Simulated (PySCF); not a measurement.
Al2F6, neutral, multiplicity 1. Atoms are numbered in the order given.

```xyz
8

Al     0.0000     0.0000     1.3896
Al     0.0000     0.0000    -1.3896
F     -1.1726     0.0000     0.0000
F      0.0000    -1.4555     2.1580
F      0.0000     1.4555     2.1580
F      1.1726     0.0000     0.0000
F      0.0000    -1.4555    -2.1580
F      0.0000     1.4555    -2.1580
```

Coordinates come from a B3LYP-D3(BJ)/def2-SVP optimisation. The isomer is the one that the SMILES or the coordinates give; other isomers of the formula were not compared.

These are PBE0/pcSseg-1 in PySCF values and carry that method's errors.

GIAO shieldings, no solvent; atoms alike by connectivity are averaged. δ = σ(ref) − σ: ¹⁹F against CFCl3 (σ = 167.2 ppm), references at their B3LYP-D3(BJ)/def2-TZVP geometries, non-relativistic.

Computed chemical shifts:
```json
[
 {"nucleus": "¹⁹F", "atoms": "F3, F6", "count": "2", "δ (ppm)": "-202.9"},
 {"nucleus": "¹⁹F", "atoms": "F4, F5, F7, F8", "count": "4", "δ (ppm)": "-220.3"}
]
```
